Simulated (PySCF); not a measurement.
## Dipole response of Ra⁺ (radium, charge +1)

[Rn] 7s1, 2S determinant. Computed with PySCF 2.14 in aug-cc-pVDZ-X2C, with the spin-free X2C one-electron Hamiltonian (Gaussian nucleus). Coupled (time-dependent) response in atomic units; α is the mean over directions. A double-zeta set is small for polarisabilities.

```
method  mean α (bohr³)  C₆ (like pair)  S(−4)
   UHF           143.0            1729  14130
   PBE           114.2            1314   8454
  PBE0           121.1            1412   9620
```

S(−4) is the Cauchy moment in α(ω) = α(0) + S(−4) ω² + …

α(iu) at UHF:

```csv
u (hartree),α(iu) (bohr³)
0,143.0
0.0500,115.2
0.100,74.92
0.200,36.01
0.300,22.75
0.500,13.16
0.750,8.296
1.00,5.686
1.50,3.062
2.00,1.874
3.00,0.8932
5.00,0.3355
```

For an ion, C₆ is the dispersion term alone; charge-induced terms of lower order in 1/R come first.

Spin-orbit coupling, which splits the p, d and f shells strongly at this Z, is absent.
